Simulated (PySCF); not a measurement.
C3H5 (SMILES [CH]=CC), doublet, geometry from GFN2-xTB; PBE0/cc-pVDZ run with PySCF.

This input is right and runs as meant.

The PySCF input:
```python
from pyscf import gto, scf, dft

mol = gto.Mole()
mol.atom = '''
    C     1.325170    0.179964   -0.009489
    C     0.060959    0.441362   -0.016029
    H     2.256522    0.693605   -0.030098
    H    -0.311249    1.475660   -0.052421
    C    -1.045896   -0.572802    0.022998
    H    -0.642507   -1.580553    0.058364
    H    -1.670082   -0.408215    0.900581
    H    -1.674084   -0.471648   -0.861307
'''
mol.basis = 'cc-pvdz'
mol.charge = 0
mol.spin = 1
mol.verbose = 4
mol.build()

mf = dft.UKS(mol)
mf.xc = 'pbe0'
mf.kernel()
```

It converges to -117.07475 Eh.

Edit:
```diff
-mf = dft.UKS(mol)
+mf = dft.RKS(mol)
 mf.xc = 'pbe0'
```

### Question
Predict the outcome of the edited job.

### Answer
A restricted method was typed for an open shell. The run ends without an error, but with the result of another method (restricted open-shell): -117.07291 Eh against -117.07475 Eh for the correct input (1.16 kcal/mol). Signs: <S^2> 0.75 in place of 0.76.

Edit:
```diff
 mf = dft.UKS(mol)
-mf.xc = 'pbe0'
+mf0 = mf
+mf = mf0.density_fit(auxbasis='def2-universal-jkfit')
+mf0.xc = 'pbe0'
 mf.kernel()
```

### Question
What happens when this is run?

### Answer
xc was set on the first object after density_fit() had made a second one. The run ends without an error, but with the wrong result: -116.08751 Eh against -117.07475 Eh for the correct input (619.5 kcal/mol). Signs: functional in use LDA,VWN in place of pbe0.

Edit:
```diff
 mol.charge = 0
-mol.spin = 1
+mol.spin = 3
 mol.build()
```

### Question
What does the program do after this edit?

### Answer
The spin was typed as 3, another state of the same parity. The run ends without an error, but with the wrong result: -116.90822 Eh against -117.07475 Eh for the correct input (104.5 kcal/mol). Signs: electrons (alpha, beta) 13, 10 in place of 12, 11; <S^2> 3.76 in place of 0.76.

Edit:
```diff
 '''
-mol.basis = 'cc-pvdz'
+mol.basis = 'cc-vdz'
 mol.charge = 0
```

### Question
What happens when this is run?

### Answer
The basis name is misspelt as cc-vdz. The program stops before any SCF cycle: `pyscf.lib.exceptions.BasisNotFoundError: cc-vdz`.
